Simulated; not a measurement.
Species: La V. Configuration: [Kr] 4d10 5s2 5p5. All-electron calculation, scalar-relativistic Kohn-Sham, exchange-only r2SCAN, spin-polarised, spherical densities, finite nucleus; open shells are filled with parallel spins first (spin-orbit coupling, left out, can overturn this in heavy ions); meta-GGA in the generalised Kohn-Sham scheme; Fermi nuclear charge, rms radius 4.855 fm. Program: a radial shooting solver on a logarithmic mesh with Libxc functionals.

Local quantities along the radius. ELF = 1/(1 + alpha^2) is the electron localisation function; alpha = (tau - tau_W)/tau_unif compares the Pauli kinetic energy density with that of the uniform gas (summed over spins). tau is taken from the large components.

| r (bohr) | ELF | alpha |
|---|---|---|
| 0.001527 | 0.999 | 0.02448 |
| 0.00202 | 0.999 | 0.02581 |
| 0.002673 | 0.999 | 0.02820 |
| 0.003508 | 0.999 | 0.03203 |
| 0.004642 | 0.999 | 0.03849 |
| 0.006093 | 0.998 | 0.04904 |
| 0.008062 | 0.995 | 0.06828 |
| 0.01067 | 0.989 | 0.1054 |
| 0.014 | 0.968 | 0.1809 |
| 0.01853 | 0.887 | 0.3575 |
| 0.02451 | 0.638 | 0.7539 |
| 0.03217 | 0.365 | 1.318 |
| 0.04257 | 0.355 | 1.349 |
| 0.05632 | 0.592 | 0.8310 |
| 0.07393 | 0.746 | 0.5839 |
| 0.09782 | 0.647 | 0.7391 |
| 0.1284 | 0.361 | 1.330 |
| 0.1699 | 0.437 | 1.135 |
| 0.2248 | 0.728 | 0.6117 |
| 0.295 | 0.693 | 0.6656 |
| 0.3904 | 0.223 | 1.869 |
| 0.5165 | 0.478 | 1.046 |
| 0.678 | 0.770 | 0.5467 |
| 0.8971 | 0.530 | 0.9412 |
| 1.187 | 0.268 | 1.651 |
| 1.558 | 0.672 | 0.6982 |
| 2.061 | 0.801 | 0.4981 |
| 2.706 | 0.503 | 0.9946 |
| 3.58 | 0.048 | 4.440 |
| 4.737 | 0.001 | 43.35 |

On this mesh the ELF has minima near r = 0.037, 0.15, 0.45, 1.2 bohr, which separate the shells, and maxima near 0.074 (0.75), 0.26 (0.76), 0.68 (0.77), 2.1 (0.80).

The run behind this took 0.24 s on one thread (processor not recorded).
